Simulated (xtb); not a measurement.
Someone meant to run GFN2-xTB run with xtb on FGe, charge +1, singlet, geometry from GFN2-xTB (a state made from the parent by changing its charge), atoms displaced at random by about 0.06 Å a coordinate.

Input for xtb:
```
$ xtb mol.xyz --gfn 2 --chrg 1 --uhf 0 --hess --json

# file mol.xyz
2

F     -0.02835752    -0.02694497    -1.41632856
Ge    -0.01515969    -0.09149029     0.41089529
```

The log (banner, timings and long lists left out):

```
   ID    Z sym.   atoms
    1    9 F      1
    2   32 Ge     2

           -------------------------------------------------
          |                Calculation Setup                |
           -------------------------------------------------

           -------------------------------------------------
          |                 G F N 2 - x T B                 |
           -------------------------------------------------

          ...................................................
          :                      SETUP                      :
          :.................................................:
          :  # basis functions                  14          :
          :  # atomic orbitals                  13          :
          :  # shells                            5          :
          :  # electrons                        10          :
          :  max. iterations                   250          :
          :  Hamiltonian                  GFN2-xTB          :
          :  restarted?                      false          :
          :  GBSA solvation                  false          :
          :  PC potential                    false          :
          :  electronic temp.          300.0000000     K    :
          :  accuracy                    1.0000000          :
          :  -> integral cutoff          0.2500000E+02      :
          :  -> integral neglect         0.1000000E-07      :
          :  -> SCF convergence          0.1000000E-05 Eh   :
          :  -> wf. convergence          0.1000000E-03 e    :
          :  Broyden damping             0.4000000          :
          :  net charge                          1          :
          :  unpaired electrons                  0          :
          ...................................................

 iter      E             dE          RMSdq      gap      omega  full diag
   1     -4.4761540 -0.447615E+01  0.576E+01    1.94       0.0  T
   2     -5.8119065 -0.133575E+01  0.324E+01    8.34       1.0  T
   3     -6.0658442 -0.253938E+00  0.124E+01    8.12       1.0  T
   4     -5.9041115  0.161733E+00  0.217E+01    8.87       1.0  T
   5     -6.1466747 -0.242563E+00  0.867E+00    3.42       1.0  T
   6     -6.2090478 -0.623731E-01  0.142E+00    4.28       1.0  T
   7     -6.2100763 -0.102841E-02  0.268E+00    4.34       1.0  T
   8     -6.2119178 -0.184152E-02  0.235E-01    4.62       1.0  T
   9     -6.2119829 -0.651188E-04  0.101E-01    4.58       1.0  T
[...]
         :: total energy              -6.210623776816 Eh    ::
[...]
          :  imag. cutoff                  -20.0000000 cm⁻¹ :
          :.................................................:

    mode    ω/cm⁻¹     T·S(HO)/kcal·mol⁻¹    T·S(FR)/kcal·mol⁻¹   T·S(vib)
   ------------------------------------------------------------------------
   ------------------------------------------------------------------------

   temp. (K)  partition function   enthalpy   heat capacity  entropy
                                   cal/mol     cal/K/mol   cal/K/mol   J/K/mol
 298.15  VIB   1.14                  170.709      1.382      0.825
         ROT   619.                  592.502      1.987     14.761
         INT   703.                  763.210      3.369     15.586
         TR   0.849E+27             1481.254      4.968     39.439
         TOT                        2244.4643     8.3373    55.0258   230.2280

       T/K    H(0)-H(T)+PV         H(T)/Eh          T*S/Eh         G(T)/Eh
   ------------------------------------------------------------------------
    298.15    0.357678E-02    0.458023E-02    0.261445E-01   -0.215643E-01
   ------------------------------------------------------------------------

         :::::::::::::::::::::::::::::::::::::::::::::::::::::
         ::                  THERMODYNAMIC                  ::
         :::::::::::::::::::::::::::::::::::::::::::::::::::::
         :: total free energy          -6.232188085179 Eh   ::
         ::.................................................::
         :: total energy               -6.210623776816 Eh   ::
         :: zero point energy           0.001003447726 Eh   ::
         :: G(RRHO) w/o ZPVE           -0.022567756090 Eh   ::
         :: G(RRHO) contrib.           -0.021564308363 Eh   ::
         :::::::::::::::::::::::::::::::::::::::::::::::::::::

           -------------------------------------------------
          | TOTAL ENERGY               -6.210623776816 Eh   |
          | TOTAL ENTHALPY             -6.206043547567 Eh   |
          | TOTAL FREE ENERGY          -6.232188085179 Eh   |
          | GRADIENT NORM               0.047410870874 Eh/α |
          | HOMO-LUMO GAP               4.576359945654 eV   |
           -------------------------------------------------
########################################################################
[WARNING] Runtime exception occurred
-1- hessian_numhess: Hessian on incompletely optimized geometry!
########################################################################

normal termination of xtb
```

Problem. What went wrong, and how is it mended?

Solution. --hess was run on a geometry that wasn't optimised. The run ends without an error, but with the wrong result: -6.21062 Eh against -6.21491 Eh for the correct input (2.69 kcal/mol). Signs: gap 4.58 eV in place of 5.15 eV; gradient norm 0.047 Eh/bohr in place of 0.001 Eh/bohr. Mend: use --ohess.
```diff
-$ xtb mol.xyz --gfn 2 --chrg 1 --uhf 0 --hess --json
+$ xtb mol.xyz --gfn 2 --chrg 1 --uhf 0 --ohess --json
```
